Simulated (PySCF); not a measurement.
## Hs¹⁰⁶⁺ (hassium, charge +106): Hartree-Fock from Schrödinger to Dirac-Coulomb-Breit

Occupied: 1s1/2. Hartree-Fock calculated with PySCF 2.14 in an uncontracted even-tempered set (18 s from 42 bohr⁻², ratio 2.3; 16 p from 50 bohr⁻², ratio 2.3), Gaussian nucleus throughout. NR is non-relativistic, sf-X2C the spin-free one-electron X2C Hamiltonian, X2C adds the bare one-electron spin-orbit term, X2C-SNSO screens it by Boettger's factors, DC is four-component Dirac-Coulomb, and the Gaunt and Breit terms are added at first order (total energies over the DC spinors, levels after relaxing the spinors in that mean field). QED terms are absent. Levels marked empty are virtual spinors of this ion.

```csv
Hamiltonian,E (hartree),E − E(DC) (hartree),CPU seconds
NR,-11594.3844,2674.0674,0.54
sf-X2C,-14255.1235,13.3283,0.33
X2C,-14255.1235,13.3283,0.33
X2C-SNSO,-14255.1235,13.3283,0.32
DC,-14268.4518,0.0000,6.8
DC+Gaunt,-14247.0351,21.4167,11
DC+Breit,-14247.0351,21.4167,97
```

| level (eV) | NR | sf-X2C | X2C | X2C-SNSO | DC | DC+Gaunt | DC+Breit |
| --- | --- | --- | --- | --- | --- | --- | --- |
| 1s1/2 | -156834.5 | -192502.1 | -192502.1 | -192502.1 | -192862.4 | -192282.9 | -192282.9 |
| 2s1/2 (empty) | -38507.9 | -49758.6 | -49758.6 | -49758.6 | -49813.9 | -49740.7 | -49750.1 |
| 2p1/2 (empty) | -38306.9 | -42008.9 | -49588.7 | -49480.4 | -49487.5 | -49337.9 | -49353.8 |
| 2p3/2 (empty) | -38306.9 | -42008.9 | -39798.0 | -39816.0 | -39836.4 | -39780.4 | -39796.6 |
| 3s1/2 (empty) | -17063.1 | -20875.5 | -20875.5 | -20875.5 | -20891.0 | -20871.4 | -20874.1 |

```
interval (eV)   X2C  X2C-SNSO    DC  DC+Gaunt  DC+Breit
2p3/2 − 2p1/2  9791      9664  9651      9557      9557
```

Weight of the small component: 1s1/2 0.189, 2s1/2 0.0486, 2p1/2 0.0488, 2p3/2 0.0391, 3s1/2 0.0204.

Koopmans' value for the highest occupied level at DC+Breit: 192282.9 eV, against an ionisation energy of 191784 ± 12 eV (theoretical estimate listed by NIST; NIST Atomic Spectra Database, ionization energies); the former lacks relaxation, correlation, QED and recoil.

The whole ladder took 120 s of wall time on 1 thread of AMD EPYC 7R43 64-Core Processor (shared host), launched as `OMP_NUM_THREADS=1 python relrun2.py TASK.json OUT` (a driver that calls PySCF for each Hamiltonian).
